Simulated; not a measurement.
An input meant for `CCCCCCCCCC[S][Cu]` (charge 0, singlet; atoms displaced at random, 0.08 Å in each coordinate).

```yaml
crystal:
  periodic: [false, false, false]
  atoms:
    - {symbol: C, position_ang: [-5.588669, -0.083676, 1.382300]}
    - {symbol: C, position_ang: [-4.151372, -0.286211, 1.611618]}
    - {symbol: C, position_ang: [-3.134215, 0.207603, 0.347651]}
    - {symbol: C, position_ang: [-1.613303, 0.037655, 0.717287]}
    - {symbol: C, position_ang: [-0.720513, 0.642741, -0.566954]}
    - {symbol: C, position_ang: [0.609066, 0.482306, -0.300993]}
    - {symbol: C, position_ang: [1.515517, 0.799703, -1.448713]}
    - {symbol: C, position_ang: [2.964037, 0.831152, -1.194711]}
    - {symbol: C, position_ang: [3.616423, -0.719489, -0.744130]}
    - {symbol: C, position_ang: [5.179538, -0.414384, -0.740129]}
    - {symbol: S, position_ang: [5.812642, -2.216838, -0.278808]}
    - {symbol: Cu, position_ang: [4.349682, -2.828802, 1.171704]}
    - {symbol: H, position_ang: [-6.126466, -0.408676, 2.285758]}
    - {symbol: H, position_ang: [-5.853296, 0.984222, 1.101798]}
    - {symbol: H, position_ang: [-5.825959, -0.596737, 0.592950]}
    - {symbol: H, position_ang: [-3.725979, 0.350539, 2.502616]}
    - {symbol: H, position_ang: [-3.756442, -1.278071, 1.914146]}
    - {symbol: H, position_ang: [-3.432761, -0.307030, -0.387309]}
    - {symbol: H, position_ang: [-3.450398, 1.207295, 0.156042]}
    - {symbol: H, position_ang: [-1.317190, 0.577401, 1.455019]}
    - {symbol: H, position_ang: [-1.509691, -0.888748, 0.878817]}
    - {symbol: H, position_ang: [-1.000662, 1.404837, -0.867238]}
    - {symbol: H, position_ang: [-1.248315, -0.031090, -1.409055]}
    - {symbol: H, position_ang: [0.919470, -0.632952, 0.089053]}
    - {symbol: H, position_ang: [0.920610, 1.079286, 0.699144]}
    - {symbol: H, position_ang: [1.199053, 1.739099, -1.885337]}
    - {symbol: H, position_ang: [1.259046, 0.164506, -2.513031]}
    - {symbol: H, position_ang: [3.227508, 1.375588, -0.339989]}
    - {symbol: H, position_ang: [3.548826, 1.213644, -2.138086]}
    - {symbol: H, position_ang: [3.212612, -0.781899, 0.201527]}
    - {symbol: H, position_ang: [3.321596, -1.182854, -1.634798]}
    - {symbol: H, position_ang: [5.600848, -0.193050, -1.410798]}
    - {symbol: H, position_ang: [5.351915, 0.068962, 0.136068]}
basis:
  gaussian: {orbitals: def2-SVPD}
magnetization: {spin_polarized: true, initial_magnetization: 1}
hamiltonian: {xc: {name: wB97X}}
scf: {omitted_lower_state_checks: [starts]}
output: {forces: true}
```

```sh
$ dft run in.yaml --threads 4 --pin off --events-out ev --progress --plain --max-ram 6963MiB
```

It prints (some lines left out):

```
Error: a molecule whose nuclei and cores have a total charge of 126 cannot have a net charge of 0 together with 1 unpaired electrons
```

In this input the number of unpaired electrons doesn't fit the electron count. The program refused the input.

The calculation behind this (33 atoms in its input) lasted 0.05 s of wall time on 4 threads of Arm Neoverse N1. The host was shared with other jobs. The program was a development build.
